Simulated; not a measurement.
Reactions of `[SiH3][O][Al]([Cl])[Cl]`.

Computed with an electronic-structure code on PBE0-D4/def2-TZVP structures; ΔE is electronic, products minus reactants. CBS: MP2 limit from def2 TZ/QZ plus the TZ coupled-cluster correction, frozen cores. This one scheme is used for every species. DFT in def2-TZVPP. For Br, Ge, Se outer-core shells are correlated without core-valence functions, which leaves a few kJ/mol of doubt a bond. Scalar relativity is left out up to krypton. One conformer a species, not always the lowest. Close contacts that the SMILES don't draw, and that count in the energies: Br···B 2.32 Å in `BCBr`.

```tsv
reaction	ωB97M-V (kJ/mol)
`[SiH3][O][Al]([Cl])[Cl]` + `N1[SiH2]P1` → `[SiH3]N1[SiH2]P1` + `[OH][Al]([Cl])[Cl]`	34
`[SiH3][O][Al]([Cl])[Cl]` + `C[O][GeH]([OH])[Cl]` → `C[O][GeH]([Cl])[O][SiH3]` + `[OH][Al]([Cl])[Cl]`	5
`[SiH3][O][Al]([Cl])[Cl]` + H₂ → `[Cl][AlH][Cl]` + `O[SiH3]`	133
`[SiH3][O][Al]([Cl])[Cl]` + `O[Si]Br` → `[SiH3]O[Si]Br` + `[OH][Al]([Cl])[Cl]`	10
`[SiH3][O][Al]([Cl])[Cl]` + `C#N` → `N#[C][Al]([Cl])[Cl]` + `O[SiH3]`	97
`[SiH3][O][Al]([Cl])[Cl]` + `CO[SiH](N)Br` → `[NH2][Al]([Cl])[Cl]` + `CO[SiH](Br)O[SiH3]`	-4
`[SiH3][O][Al]([Cl])[Cl]` + `NN[SiH3]` → `NN([SiH3])[SiH3]` + `[OH][Al]([Cl])[Cl]`	53
`[SiH3][O][Al]([Cl])[Cl]` + H₂Se → `[Cl][Al]([Cl])[SeH]` + `O[SiH3]`	38
`[SiH3][O][Al]([Cl])[Cl]` + `CNB(C)C` → `C[NH][Al]([Cl])[Cl]` + `CB(C)O[SiH3]`	58
`[SiH3][O][Al]([Cl])[Cl]` + `BCBr` → `[SiH3][O][Al]([Cl])[Br]` + `BCCl`	27
```

Question: Give the CCSD(T)/CBS values in the same order. (An estimate is asked.)

Answer: Computed: 34, 5, 138, 9, 99, -5, 52, 36, 61, 30 kJ/mol.

Largest T1 diagnostic: 0.015, for `N1[SiH2]P1`.

Wall-clock times of runs on species here (2 to 15 atoms): PBE0-D4/def2-TZVPP single point (26 runs), 0.05 to 9.6 s each on 2 to 4 threads, plus one NVIDIA H100 GPU for 2 of the runs; PBE0-D4/def2-TZVP vibrational analysis (23 runs), 0.15 s to 5.7 min each on 2 to 4 threads, plus one NVIDIA H100 GPU for one of the runs. They ran on various AMD EPYC, Arm Neoverse and Intel Xeon processors (where recorded). Some hosts and some GPUs were shared, and the program was a development build.
